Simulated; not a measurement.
Species: Ds. Configuration: [Rn] 5f14 6d9 7s0.75 7p0.25 (fractional occupations, a model configuration).

Calculated with a radial shooting solver on a logarithmic mesh with Libxc functionals: scalar-relativistic Kohn-Sham, BLYP, spin-polarised, spherical densities, finite nucleus; open shells are filled with parallel spins first (spin-orbit coupling, left out, can overturn this in heavy ions); Fermi nuclear charge, rms radius 6.05 fm (estimated from 0.836 A^(1/3) + 0.57 fm).

Energy parts (eV):
total: -1215691.76
kinetic: 1583942.99
electron-nucleus: -3217592.48
Hartree: 435937.93
exchange-correlation: -17980.19

Orbitals (lengths in bohr, moments of r in powers of bohr):
1s up: occ. 1; eigenvalue (eV) -182931.7; <r^4> 6.989e-08
1s down: occ. 1; eigenvalue (eV) -182931.7; <r^4> 6.989e-08
2s up: occ. 1; eigenvalue (eV) -36901.57; <r^4> 8.616e-06
2s down: occ. 1; eigenvalue (eV) -36901.53; <r^4> 8.616e-06
2p up: occ. 3; eigenvalue (eV) -28091.52; <r^4> 0.00001009
2p down: occ. 3; eigenvalue (eV) -28091.49; <r^4> 0.00001009
3s up: occ. 1; eigenvalue (eV) -9833.229; <r^4> 0.0003059
3s down: occ. 1; eigenvalue (eV) -9833.212; <r^4> 0.0003059
3p up: occ. 3; eigenvalue (eV) -7476.134; <r^4> 0.0004419
3p down: occ. 3; eigenvalue (eV) -7476.117; <r^4> 0.0004419
3d up: occ. 5; eigenvalue (eV) -5986.861; <r^4> 0.0003549
3d down: occ. 5; eigenvalue (eV) -5986.835; <r^4> 0.0003549
4s up: occ. 1; eigenvalue (eV) -2772.627; <r^4> 0.005735
4s down: occ. 1; eigenvalue (eV) -2772.594; <r^4> 0.005735
4p up: occ. 3; eigenvalue (eV) -2009.327; <r^4> 0.009136
4p down: occ. 3; eigenvalue (eV) -2009.296; <r^4> 0.009135
4d up: occ. 5; eigenvalue (eV) -1442.416; <r^4> 0.01112
4d down: occ. 5; eigenvalue (eV) -1442.380; <r^4> 0.01112
4f up: occ. 7; eigenvalue (eV) -907.8985; <r^4> 0.01026
4f down: occ. 7; eigenvalue (eV) -907.8639; <r^4> 0.01026
5s up: occ. 1; eigenvalue (eV) -700.1601; <r^4> 0.08443
5s down: occ. 1; eigenvalue (eV) -700.0884; <r^4> 0.08443
5p up: occ. 3; eigenvalue (eV) -447.6074; <r^4> 0.1527
5p down: occ. 3; eigenvalue (eV) -447.5408; <r^4> 0.1526
5d up: occ. 5; eigenvalue (eV) -243.2887; <r^4> 0.2673
5d down: occ. 5; eigenvalue (eV) -243.2174; <r^4> 0.2671
5f up: occ. 7; eigenvalue (eV) -56.1472; <r^4> 0.7562
5f down: occ. 7; eigenvalue (eV) -56.0189; <r^4> 0.7501
6s up: occ. 1; eigenvalue (eV) -118.6805; <r^4> 1.584
6s down: occ. 1; eigenvalue (eV) -118.4326; <r^4> 1.576
6p up: occ. 3; eigenvalue (eV) -53.3969; <r^4> 4.258
6p down: occ. 3; eigenvalue (eV) -52.9277; <r^4> 4.211
6d up: occ. 5; eigenvalue (eV) -6.4964; <r^4> 38.32
6d down: occ. 4; eigenvalue (eV) -5.7453; <r^4> 40.60
7s up: occ. 0.75; eigenvalue (eV) -8.7255; <r^4> 99.04
7s down: occ. 0; eigenvalue (eV) -7.9566; <r^4> 107.7
7p up: occ. 0.25; eigenvalue (eV) -1.3350; <r^4> 1571

The highest occupied level is 7p up at -1.335 eV. The configuration is held as typed, so some empty levels lie below it. The spin density at the nucleus is 916.5 e/bohr^3 (1s 2.4, 2s -1.4, 3s 1.2, 4s 1.5, 5s 0.4, 6s -31.3, 7s 943.8). Spin moment in Bohr magnetons: 2. The electron density at the nucleus is 3.364e+07 e/bohr^3 (large components only). Summed over all electrons, <r^2> = 84.27 bohr^2, which gives a Langevin (diamagnetic) susceptibility term of -66.7 x 10^-6 cm^3/mol. The density falls to 0.001 e/bohr^3 at r = 4.51 bohr.

Cost: the run behind this took 0.54 s of wall time on one thread (processor not recorded).
